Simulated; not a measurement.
Trial structure: H4O3Si2 (intended: SMILES O[SiH]1O[SiH2]O1), every atom displaced at random, sigma 0.10 A.

```xyz
9

O      2.3157     0.4267     0.1310
Si     0.8183    -0.5984    -0.3600
O     -0.5932    -0.6059     1.0152
Si    -1.4469     0.5938     0.0844
O     -0.2449     0.5586    -1.1206
H      2.5133    -0.3815     0.9622
H      0.8480    -1.9270    -0.8679
H     -2.6446    -0.0535    -0.5650
H     -1.5657     1.9871     0.7208
```
Charge 0, spin multiplicity 1.

Level of theory: B3LYP (VWN5)/def2-TZVP, restricted as run.

After 18 energy evaluations the energy has fallen by 274.7 kJ/mol and the intended bonds are there. Against the start: Newly counted as bonds: O1–H6 (1.18 → 0.96 Å). The end point (Cs): minimum.

Final geometry:
Distances (Å): O1–Si2 1.627, O1–H6 0.960, Si2–O3 1.673, Si2–O5 1.673, Si2–H7 1.471, O3–Si4 1.679, Si4–O5 1.679, Si4–H8 1.476, Si4–H9 1.475; angles (°): Si2–O1–H6 119.4, O1–Si2–O3 113.8, O1–Si2–O5 113.8, O1–Si2–H7 109.8, O3–Si2–O5 89.8, O3–Si2–H7 114.3, O5–Si2–H7 114.3, Si2–O3–Si4 90.4, O3–Si4–O5 89.3, O3–Si4–H8 113.5, O3–Si4–H9 114.0, O5–Si4–H8 113.5, O5–Si4–H9 114.0, H8–Si4–H9 111.0, Si2–O5–Si4 90.4.

Bonds are judged by distance (1.2 times the sum of covalent radii, 1.32 for bridging hydrogen, 1.5 where pieces are held stiffly; atoms across a flat four-ring of two O, N, S or halogen bridges, and doubly bridged s-block atoms, are not joined).
